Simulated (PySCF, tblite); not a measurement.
Isomers of C6H10O2Si. Computed with GFN2-xTB (tblite): harmonic, unscaled wavenumbers at the GFN2-xTB geometry, gas phase. Errors from tens to a few hundred cm⁻¹ against measured bands are possible. Modes of hydrogen on silicon can be 10 to 20 % off. One conformer each.

Electronic energies: PBE0/pcSseg-1 single points on the GFN2-xTB geometries (PySCF, gas phase).

```csv
SMILES,"electronic energy, lowest = 0 (kcal/mol)"
C=C[C@@]1(C(=O)O)[SiH2][C@H]1C,61.8
CC(=O)[C@@H]1C[C@@]1([SiH3])C=O,58.3
CC(=O)O[SiH]1CC=CC1,0.0
C=C1O[SiH2]CC=C[C@@H]1O,46.2
COc1ccc([SiH2]C)o1,51.5
C[SiH](C)/C=C/C(=O)C=O,47.3
C=C(C=O)[C@@H]1[SiH2][C@@H]1OC,100.6
```

Problem. How do GFN2-xTB zero-point energies change the relative energies?

Solution. 
```tsv
SMILES	ZPE (kcal/mol)	of it from modes above 1550 cm⁻¹	electronic (kcal/mol)	with ZPE, lowest = 0 (kcal/mol)	lowest mode (cm⁻¹)	rings
CC(=O)O[SiH]1CC=CC1	91.3	47.2	0.0	0.0	41	1
C=C1O[SiH2]CC=C[C@@H]1O	90.7	46.8	46.2	45.7	80	1
C[SiH](C)/C=C/C(=O)C=O	88.1	49.2	47.3	44.0	14	0
COc1ccc([SiH2]C)o1	89.5	43.5	51.5	49.6	21	1
CC(=O)[C@@H]1C[C@@]1([SiH3])C=O	87.8	44.8	58.3	54.8	51	1
C=C[C@@]1(C(=O)O)[SiH2][C@H]1C	89.3	47.2	61.8	59.8	44	1
C=C(C=O)[C@@H]1[SiH2][C@@H]1OC	88.5	45.5	100.6	97.8	45	1
```

The zero-point energies span 3.5 kcal/mol, from `CC(=O)[C@@H]1C[C@@]1([SiH3])C=O` to `CC(=O)O[SiH]1CC=CC1`. The lowest isomer stays, but the order above it changes.

Problem. And how do the electronic energies of GFN2-xTB itself compare?

Solution. `CC(=O)O[SiH]1CC=CC1` 0.0; `C=C1O[SiH2]CC=C[C@@H]1O` 18.6; `C[SiH](C)/C=C/C(=O)C=O` 79.7; `COc1ccc([SiH2]C)o1` 28.6; `CC(=O)[C@@H]1C[C@@]1([SiH3])C=O` 44.6; `C=C[C@@]1(C(=O)O)[SiH2][C@H]1C` 56.5; `C=C(C=O)[C@@H]1[SiH2][C@@H]1OC` 85.5 kcal/mol, lowest = 0. Against the energies above, taken from the same isomer `CC(=O)O[SiH]1CC=CC1`, the largest difference is 32.4 kcal/mol.

Problem. What do entropy and thermal enthalpy add at 298.15 K and 1 bar (rigid rotor, harmonic oscillator, one conformer each)?

Solution. 
```json
{"SMILES": "CC(=O)O[SiH]1CC=CC1", "point group": "C1", "symmetry number": "1", "S (cal/(mol K))": "104.5", "H − H(0) (kcal/mol)": "7.31", "ZPE + H − H(0) − TS (kcal/mol)": "67.5"}
{"SMILES": "C=C1O[SiH2]CC=C[C@@H]1O", "point group": "C1", "symmetry number": "1", "S (cal/(mol K))": "93.2", "H − H(0) (kcal/mol)": "6.56", "ZPE + H − H(0) − TS (kcal/mol)": "69.5"}
{"SMILES": "CC(=O)[C@@H]1C[C@@]1([SiH3])C=O", "point group": "C1", "symmetry number": "1", "S (cal/(mol K))": "102.0", "H − H(0) (kcal/mol)": "7.42", "ZPE + H − H(0) − TS (kcal/mol)": "64.8"}
{"SMILES": "C=C[C@@]1(C(=O)O)[SiH2][C@H]1C", "point group": "C1", "symmetry number": "1", "S (cal/(mol K))": "102.2", "H − H(0) (kcal/mol)": "7.52", "ZPE + H − H(0) − TS (kcal/mol)": "66.4"}
{"SMILES": "C=C(C=O)[C@@H]1[SiH2][C@@H]1OC", "point group": "C1", "symmetry number": "1", "S (cal/(mol K))": "101.7", "H − H(0) (kcal/mol)": "7.43", "ZPE + H − H(0) − TS (kcal/mol)": "65.6"}
```

Not tabulated: `C[SiH](C)/C=C/C(=O)C=O` (lowest mode only 14 cm⁻¹); `COc1ccc([SiH2]C)o1` (lowest mode only 21 cm⁻¹).

Wall times with 19 atoms in the input: PBE0/pcSseg-1 NMR shielding in PySCF (7 runs), 46 s to 2.8 min each. They ran on one thread of various Arm Neoverse and Intel Xeon processors. Each time covers all that its run computed. The hosts were shared, so the times are rough.
